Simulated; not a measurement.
The numbers below are computed, except where a source is named.
All-electron atom: the polonium ion Po+ in [Hg] 6p3. Level of theory: Dirac Kohn-Sham, B86b exchange with PBE correlation, spin-unpolarised, spherical densities, finite nucleus; open shells fill j = l - 1/2 first; Fermi nuclear charge, rms radius 5.5628 fm (a radial shooting solver on a logarithmic mesh with Libxc functionals).

Radial electron density D(r) = 4 pi r^2 rho(r):

| r (bohr) | D(r) (e/bohr) |
|---|---|
| 0.001141 | 17.25 |
| 0.001583 | 26.92 |
| 0.002198 | 40.80 |
| 0.003027 | 58.87 |
| 0.004202 | 81.17 |
| 0.005833 | 103.9 |
| 0.008097 | 120.5 |
| 0.01115 | 124.4 |
| 0.01548 | 116.0 |
| 0.02149 | 110.2 |
| 0.02959 | 125.8 |
| 0.04108 | 153.9 |
| 0.05702 | 152.3 |
| 0.07853 | 127.8 |
| 0.109 | 139.8 |
| 0.1513 | 143.9 |
| 0.2101 | 94.44 |
| 0.2893 | 95.78 |
| 0.4016 | 92.00 |
| 0.5575 | 44.98 |
| 0.7678 | 28.79 |
| 1.066 | 19.69 |
| 1.48 | 8.998 |
| 2.038 | 4.183 |
| 2.828 | 1.686 |
| 3.926 | 0.3896 |
| 5.451 | 0.03981 |
| 7.506 | 0.001447 |

D(r) has 4 maxima, at r = 0.0104, 0.0478, 0.133, 0.340 bohr, and minima at 0.0205, 0.0851, 0.241 bohr, inside which lie 2.03, 11.02, 30.07 electrons.

Run time: the calculation behind this took 0.26 s on one thread of Intel Xeon Platinum 8259CL. The host was shared, so the time is rough.
